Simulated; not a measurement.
Reactions of `C=C(O)[SiH3]`.

Gas-phase electronic energies from the program, PBE0-D4/def2-TZVP geometries. CCSD(T)/CBS adds triple-zeta CCSD(T) − MP2 to the extrapolated MP2 energy (def2 sets, frozen cores). This one scheme is used for every species, atoms too. DFT in def2-TZVPP. Open shells (•) are unrestricted, without spin–orbit coupling. Spin–orbit coupling would lower the free atoms: a little for C, O, Si. For Br outer-core shells are correlated without core-valence functions, so the limit isn't a true one: a few kJ/mol of doubt a bond, and 10 to 20 or more in all where bonds break to atoms. Scalar relativity is left out up to krypton. Each species was taken in one conformer, which may not be the lowest.

```
                                                           reaction  CCSD(T)/CBS(def2) (kcal/mol)
                      `C=C(O)[SiH3]` + `CBN` → `C=C(O)B(C)N` + SiH₄                          -5.7
                                     `C=C(O)[SiH3]` → `C1OC[SiH2]1`                          12.6
                        `C=C(O)[SiH3]` + H–F → `C=C(F)[SiH3]` + H₂O                             ?
                       `C=C(O)[SiH3]` + HBr → `C=C([SiH3])Br` + H₂O                             ?
                                    `C=C(O)[SiH3]` → `CC(=O)[SiH3]`                          -6.7
                            `C=C(O)[SiH3]` → 2 C• + 6 H• + O• + Si•                         875.2
                     `C=C(O)[SiH3]` + ethylene → `C=CC(=C)O` + SiH₄                             ?
                                      `C=C(O)[SiH3]` → `C[SiH2]C=O`                         -10.0
                                      `C=C(O)[SiH3]` → `C=C[SiH2]O`                         -39.0
`C=C(O)[SiH3]` + `C=C(C)[SiH2]F` → `C=C(C)[SiH2][SiH3]` + `C=C(O)F`                          42.9
```

Question: Fill in the missing values. (Best estimate.)

Answer: the program gave: `C=C(O)[SiH3]` + H–F → `C=C(F)[SiH3]` + H₂O: +1.7 kcal/mol; `C=C(O)[SiH3]` + HBr → `C=C([SiH3])Br` + H₂O: -7.5 kcal/mol; `C=C(O)[SiH3]` + ethylene → `C=CC(=C)O` + SiH₄: -3.2 kcal/mol.

Largest T1 diagnostic: 0.015, for `CC(=O)[SiH3]`.

Wall-clock times of runs on species here (2 to 15 atoms): PBE0-D4/def2-TZVPP single point (18 runs), 0.15 to 5.5 s each on 2 to 4 threads; PBE0-D4/def2-TZVP relaxation (18 runs), 0.76 to 82 s each on 2 to 4 threads, plus one NVIDIA H100 GPU for one of the runs; CCSD(T)/def2-TZVPP single point (18 runs), 0.25 s to 20 min each on 2 to 4 threads, plus one NVIDIA H100 GPU for one of the runs; PBE0-D4/def2-TZVP vibrational analysis (14 runs), 0.8 s to 4.9 min each on 2 to 4 threads. They ran on various AMD EPYC, Arm Neoverse and Intel Xeon processors (where recorded). Some hosts and some GPUs were shared, and the program was a development build.
